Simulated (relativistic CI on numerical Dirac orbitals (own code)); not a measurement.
**Po35+: q coefficients**

Computed by Dirac-Coulomb-Breit CI, separate exchange-only KLI orbitals for each configuration, derivatives by finite differences, unscaled Slater integrals, QED left out (own radial code, finite nucleus).

Configurations in the expansion (outside the closed core [Ar] 3d10 4p6 4d10): 4s²4f³, 4s²4f²5s, 4s²4f²5p, 4s²4f5s², 4s²4f5s5p, 4s²4f²5d, 4s4f⁴, 4s²4f5p². Levels of other configurations are missing.

With x = (α/α₀)² − 1 an excitation energy changes as ω = ω₀ + qx; K = 2q/ω₀ is the relative enhancement. Terms are leading LS components, so labels can repeat.

Lowest level 4s²4f³ ⁴I°9/2.

| Level | ω₀ (cm⁻¹) | q (cm⁻¹) |
| --- | --- | --- |
| 4s²4f³ ⁴F°3/2 | 52804.2 | 2102 |
| 4s²4f³ ⁴I°11/2 | 53345.2 | 58290 |
| 4s²4f³ ⁴G°5/2 | 80635.0 | 12300 |
| 4s²4f³ ²G°9/2 | 84558.7 | 53010 |
| 4s²4f³ ⁴I°13/2 | 88602.8 | 76270 |
| 4s²4f³ ⁴F°5/2 | 102506.1 | 55880 |
| 4s²4f³ ⁴S°3/2 | 102952.0 | 59110 |
| 4s²4f³ ²G°7/2 | 104041.3 | 58420 |
| 4s²4f³ ⁴I°15/2 | 113818.3 | 79440 |
| 4s²4f³ ⁴G°7/2 | 123690.2 | 64960 |
| 4s²4f³ ²K°13/2 | 139338.0 | 97500 |
| 4s²4f³ ²H°11/2 | 140208.5 | 74340 |
| 4s²4f³ ²P°1/2 | 144043.7 | 59790 |

At this charge energies of transitions that change n are usually good to better than 1 %, and those within a shell (Δn = 0) to a few per cent. Terms inside the open d or f shell come out too wide with unscaled integrals, by 10 to 20 % near the neutral atom and by less at high charge.

(1) Which transition from the lowest level has the largest |K|?

Results:

(1) 4s²4f³ ⁴I°11/2 at 53345.2 cm⁻¹, K = 2.19.
